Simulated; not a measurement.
All-electron atom: Cn in [Rn] 5f14 6d10 7s2 (a chosen configuration; the ground configuration is not known).

All-electron calculation, Dirac Kohn-Sham, OLYP, spin-unpolarised, spherical densities, finite nucleus; Fermi nuclear charge, rms radius 6.07 fm (estimated from 0.836 A^(1/3) + 0.57 fm). Program: a radial shooting solver on a logarithmic mesh with Libxc functionals.

Energy parts (Ry):
| part | energy |
|---|---|
| total | -94738.6722 |
| kinetic | 135174.4374 |
| electron-nucleus | -262321.3527 |
| Hartree | 33842.1187 |
| exchange-correlation | -1433.8755 |

Orbitals (lengths in bohr, moments of r in powers of bohr; r(max) is where P^2 peaks; r(90%) holds 90 % of the orbital's charge):
orbital  occ.  eigenvalue (Ry)    r(max)  r(90%)
1s1/2       2        -14061.39  0.005282  0.0187
2s1/2       2        -2857.075   0.03464  0.0652
2p1/2       2        -2786.459   0.02256  0.0548
2p3/2       4        -1989.963   0.03458  0.0728
3s1/2       2        -764.9403   0.09979   0.159
3p1/2       2        -729.6575   0.09065   0.151
3p3/2       4        -537.1584    0.1139   0.184
3d3/2       4        -481.1011   0.08607   0.163
3d5/2       6        -448.1652   0.09176   0.171
4s1/2       2        -217.9396    0.2211   0.329
4p1/2       2        -200.5405    0.2151   0.326
4p3/2       4        -145.7096    0.2577   0.386
4d3/2       4        -118.4615    0.2437   0.383
4d5/2       6        -109.5945    0.2546   0.399
4f5/2       6        -73.80477    0.2080   0.381
4f7/2       8        -71.19522    0.2126   0.388
5s1/2       2        -56.13271    0.4404   0.639
5p1/2       2        -48.32946    0.4440   0.653
5p3/2       4        -32.63003    0.5242   0.773
5d3/2       4        -21.22057    0.5417   0.832
5d5/2       6        -18.99615    0.5643   0.869
5f5/2       6         -5.55685    0.6075    1.06
5f7/2       8         -5.09015    0.6200    1.08
6s1/2       2         -9.90403    0.8741    1.31
6p1/2       2         -7.09827    0.9173    1.41
6p3/2       4         -3.86276     1.113    1.76
6d3/2       4         -0.74380     1.344    2.51
6d5/2       6         -0.50690     1.432    2.79
7s1/2       2         -0.66896     2.065    3.64
7p1/2       0         -0.18568     2.535    5.61

The highest occupied level is 6d5/2 at -6.897 eV. The electron density at the nucleus is 3.501e+07 e/bohr^3. Summed over all electrons, <r^2> = 78.08 bohr^2, which gives a Langevin (diamagnetic) susceptibility term of -61.8 x 10^-6 cm^3/mol.

The run behind this took 0.19 s of wall time on one thread (processor not recorded).
